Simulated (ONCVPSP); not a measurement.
## fermium: ONCV pseudisation with PBE, scalar-relativistic reference atom.

ONCVPSP 4.0.1 input, shortened (lines: element, Z, core and valence counts, functional; n l f; lmax; l rc ep ncon nbas qcut; lloc lpopt rc5 dvloc0; l nproj debl; icmod fcfact rcfact), PBE, scalar-relativistic:

```
  Fm 100.00   13    4        4      upf
    1    0    2.00
    2    0    2.00
    2    1    6.00
    3    0    2.00
    3    1    6.00
    3    2   10.00
    4    0    2.00
    4    1    6.00
    4    2   10.00
    4    3   14.00
    5    0    2.00
    5    1    6.00
    5    2   10.00
    5    3   12.00
    6    0    2.00
    6    1    6.00
    7    0    1.50
    3
    0    1.80    0.00    4    7    5.80
    1    2.55    0.00    4    8    5.50
    2    2.20    0.41    4    8    4.50
    3    1.60    0.00    4    8   10.40
    3    5    1.60    0.00
    0    2    3.50
    1    2    1.80
    2    2    0.80
    3    0    2.60
    0    0.00    0.00
```

In the d channel the program set the typed energies aside and used 0.050, 0.850 Ha.

(1) Estimate the cutoffs (Ha) at which the residual kinetic energy of the hardest occupied pseudo-wave falls to 1 and 0.1 mHa per electron.

(2) Does the potential have ghost states?

(3) Which valence shell sets the plane-wave cutoff?

(4) Tests: 5f12 6s2 6p6 7s2; 5f12 6s2 6p6 7s1; 5f12 6s2 6p6 7s0; 5f12 6s2 6p6 6d1 7s0. Which has the largest error in its energy relative to the reference configuration, and how large is it?

## Answers

(1) 46 Ha and 50 Ha.

(2) Ghosts flagged at negative energy: s at -382.8 eV; GHOST(+) flagged for p at 12.8 eV, d at 103.4 eV, s at 144.6 eV. A true bound ghost makes a file unfit for plane-wave use.

(3) 5f: 46 Ha for 1 mHa per electron, against 15 Ha for 6s.

(4) 5f12 6s2 6p6 6d1 7s0, with -11 meV (all-electron minus pseudo) on +7.46 eV.

Run time: the ONCVPSP run behind this took 7.5 s on one thread (processor not recorded).
